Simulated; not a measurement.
Reaction (formal hydrolysis of a C–C bond): `CC1[SiH2]S1` + H₂O → `OC1[SiH2]S1` + CH₄

Isolated molecules relaxed with PBE0-D4/def2-TZVP; ΔE leaves out vibrations. CCSD(T)/CBS adds triple-zeta CCSD(T) − MP2 to the extrapolated MP2 energy (def2 sets, frozen cores). This one scheme is used for every species. Functionals use def2-TZVPP. B3LYP here is the variant with VWN-RPA as its local correlation; programs differ in this. Each species was taken in one conformer, which may not be the lowest.

| level | ΔE (eV) |
| --- | --- |
| B3LYP-D4 | 0.37 |
| CAM-B3LYP-D4 | 0.37 |
| r2SCAN0 | 0.41 |
| CCSD/def2-SVP | 0.37 |

**Question.** What does CCSD(T)/CBS give? (Best estimate.)

**Answer.** Computed: +0.52 eV. The listed levels differ from it by -0.15, -0.15, -0.11, -0.15 eV.

Largest T1 diagnostic among the species: 0.013.

The D4 term adds +0.05 eV with B3LYP and +0.03 eV with PBE0; it sums over pairs of atoms, weighted by their polarisabilities, and B3LYP, whose exchange is more repulsive, gets the larger term. From PBE to PBE0 (25 % exact exchange), in def2-TZVPP and without D4, ΔE moves by +0.07 eV. Leaving LDA and LC-ωPBE aside and taking each functional with its dispersion term where it has one, the values, not all of them listed here, spread over 0.17 eV, from BLYP-D4 to PBE-QIDH.

CCSD(T)/CBS has its own doubt, a few kJ/mol and more with outer-core shells, so smaller differences from it don't rank the levels.

Wall-clock times of runs on species here (3 to 10 atoms): CCSD(T)/def2-SVP single point (4 runs), 0.15 to 3.6 s each; CAM-B3LYP-D4/def2-TZVPP single point (4 runs), 0.25 to 5 s each; LC-wPBE/def2-TZVPP single point (2 runs), 3 to 3.8 s each; PBE0-D4/def2-TZVP vibrational analysis (4 runs), 0.8 s to 3.2 min each. They ran on 2 threads of Arm Neoverse V1 (where recorded). Some hosts were shared, so the times are rough. The program was a development build.
